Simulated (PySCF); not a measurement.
Someone meant to run HF/6-31G, IEF-PCM(water) (PySCF) on CH$_{4}$BClFN (SMILES CNB(F)Cl), singlet, geometry from GFN2-xTB.

The PySCF input:
```python
from pyscf import gto, scf, solvent

mol = gto.Mole()
mol.atom = '''
    B     0.199998    0.011014    0.145240
    Cl   -0.556239   -0.017867    1.705818
    F     1.530056    0.078062    0.086197
    N    -0.547492   -0.033900   -1.017080
    C    -0.036655   -0.016231   -2.375314
    H    -1.553736   -0.084600   -0.968243
    H    -0.423295    0.850450   -2.914206
    H    -0.333369   -0.923999   -2.903469
    H     1.048344    0.038948   -2.343517
'''
mol.basis = '6-31g'
mol.charge = 0
mol.spin = 0
mol.verbose = 4
mol.build()

mf = scf.RHF(mol)
mf = mf.PCM()
mf.with_solvent.method = 'IEF-PCM'
mf.with_solvent.eps = 1.78
mf.kernel()
```

The log (banner, timings and long lists left out):

```
PySCF version 2.14.0

[INPUT] verbose = 4
[INPUT] num. atoms = 9
[INPUT] num. electrons = 48
[INPUT] charge = 0
[INPUT] spin (= nelec alpha-beta = 2S) = 0
[INPUT] symmetry False subgroup None
[INPUT] Mole.unit = angstrom
[INPUT] Symbol           X                Y                Z      unit          X                Y                Z       unit  Magmom
[INPUT]  1 B      0.199998000000   0.011014000000   0.145240000000 AA    0.377941445461   0.020813443536   0.274463822332 Bohr   0.0
[INPUT]  2 Cl    -0.556239000000  -0.017867000000   1.705818000000 AA   -1.051139369802  -0.033763736668   3.223528838353 Bohr   0.0
[INPUT]  3 F      1.530056000000   0.078062000000   0.086197000000 AA    2.891386795248   0.147515800736   0.162888722759 Bohr   0.0
[INPUT]  4 N     -0.547492000000  -0.033900000000  -1.017080000000 AA   -1.034609935390  -0.064061715623  -1.922002646773 Bohr   0.0
[INPUT]  5 C     -0.036655000000  -0.016231000000  -2.375314000000 AA   -0.069267911096  -0.030672144728  -4.488692919845 Bohr   0.0
[INPUT]  6 H     -1.553736000000  -0.084600000000  -0.968243000000 AA   -2.936135509877  -0.159870830138  -1.829714092027 Bohr   0.0
[INPUT]  7 H     -0.423295000000   0.850450000000  -2.914206000000 AA   -0.799911619898   1.607117582636  -5.507051210564 Bohr   0.0
[INPUT]  8 H     -0.333369000000  -0.923999000000  -2.903469000000 AA   -0.629976108420  -1.746105049372  -5.486761221165 Bohr   0.0
[INPUT]  9 H      1.048344000000   0.038948000000  -2.343517000000 AA    1.981083044331   0.073601053100  -4.428605298262 Bohr   0.0

nuclear repulsion = 209.314861595295
number of shells = 35
number of NR pGTOs = 150
number of NR cGTOs = 57
basis = 6-31g
ecp = {}

******** <class 'pyscf.solvent._attach_solvent.PCMRHF'> ********
method = PCMRHF
initial guess = minao
damping factor = 0
level_shift factor = 0
DIIS = <class 'pyscf.scf.diis.CDIIS'>
diis_start_cycle = 1
diis_space = 8
diis_damp = 0
SCF conv_tol = 1e-09
SCF conv_tol_grad = None
SCF max_cycles = 50
direct_scf = True
direct_scf_tol = 1e-13
******** <class 'pyscf.solvent.pcm.PCM'> (In testing) ********

WARN: PCM is an experimental feature. It is still in testing.
Features and APIs may be changed in the future.

lebedev_order = 29 (302 grids per sphere)
eps = 1.78
frozen = False
Set gradient conv threshold to 3.16228e-05
Initial guess from minao.
PCM E_diel = -0.000133778012742941
Solvent Energy = -0.000133778012742941
init E= -679.166838378569
  HOMO = -0.264522357535686  LUMO = 0.151921663064569  gap/eV = 11.33202
PCM E_diel = -0.00431414165982776
Solvent Energy = -0.00431414165982776
cycle= 1 E= -678.233092388251  delta_E= 0.934  |g|= 0.502  |ddm|= 2.67
  HOMO = -0.433697700866122  LUMO = 0.16006481969561  gap/eV = 16.15710
PCM E_diel = -0.00280126206727579
Solvent Energy = -0.00280126206727579
cycle= 2 E= -678.293167782822  delta_E= -0.0601  |g|= 0.249  |ddm|= 0.752
  HOMO = -0.414056686544058  LUMO = 0.187339387436555  gap/eV = 16.36482
PCM E_diel = -0.00304954847431039
Solvent Energy = -0.00304954847431039
cycle= 3 E= -678.303691880273  delta_E= -0.0105  |g|= 0.0474  |ddm|= 0.197
  HOMO = -0.410479832741001  LUMO = 0.196395519467626  gap/eV = 16.51392
PCM E_diel = -0.00299470260675982
Solvent Energy = -0.00299470260675982
cycle= 4 E= -678.304283934177  delta_E= -0.000592  |g|= 0.00957  |ddm|= 0.0596
  HOMO = -0.410528772682964  LUMO = 0.194478366388565  gap/eV = 16.46308
PCM E_diel = -0.00299440079448778
Solvent Energy = -0.00299440079448778
cycle= 5 E= -678.304317401321  delta_E= -3.35e-05  |g|= 0.00225  |ddm|= 0.0171
  HOMO = -0.41103367142751  LUMO = 0.194168779460711  gap/eV = 16.46840
PCM E_diel = -0.00299501811475317
Solvent Energy = -0.00299501811475317
cycle= 6 E= -678.304319408213  delta_E= -2.01e-06  |g|= 0.000721  |ddm|= 0.00404
  HOMO = -0.410814687072058  LUMO = 0.194346541952392  gap/eV = 16.46728
PCM E_diel = -0.00299583612178536
Solvent Energy = -0.00299583612178536
cycle= 7 E= -678.304319651819  delta_E= -2.44e-07  |g|= 0.000251  |ddm|= 0.00136
  HOMO = -0.410822630708297  LUMO = 0.194365479204699  gap/eV = 16.46801
PCM E_diel = -0.00299579290634028
Solvent Energy = -0.00299579290634028
cycle= 8 E= -678.304319680017  delta_E= -2.82e-08  |g|= 5.82e-05  |ddm|= 0.000478
  HOMO = -0.410814525777431  LUMO = 0.194361883221386  gap/eV = 16.46769
PCM E_diel = -0.00299594269998201
Solvent Energy = -0.00299594269998201
cycle= 9 E= -678.304319682498  delta_E= -2.48e-09  |g|= 1.67e-05  |ddm|= 0.000144
  HOMO = -0.410815005607573  LUMO = 0.194362976679346  gap/eV = 16.46773
PCM E_diel = -0.00299599388031986
Solvent Energy = -0.00299599388031986
cycle= 10 E= -678.304319682659  delta_E= -1.61e-10  |g|= 4.91e-06  |ddm|= 3.25e-05
  HOMO = -0.410814770027191  LUMO = 0.194362896482838  gap/eV = 16.46772
PCM E_diel = -0.00299601238304156
Solvent Energy = -0.00299601238304156
Extra cycle  E= -678.304319682671  delta_E= -1.16e-11  |g|= 2.21e-06  |ddm|= 8.26e-06
converged SCF energy = -678.304319682671
```

Why isn't this the intended calculation, and what should change?

The optical dielectric constant of water was typed for the static one. The run ends without an error, but with the wrong result: -678.30432 Eh against -678.30973 Eh for the correct input (3.40 kcal/mol). Mend: 78.3553.
```diff
 mf.with_solvent.method = 'IEF-PCM'
-mf.with_solvent.eps = 1.78
+mf.with_solvent.eps = 78.3553
 mf.kernel()
```
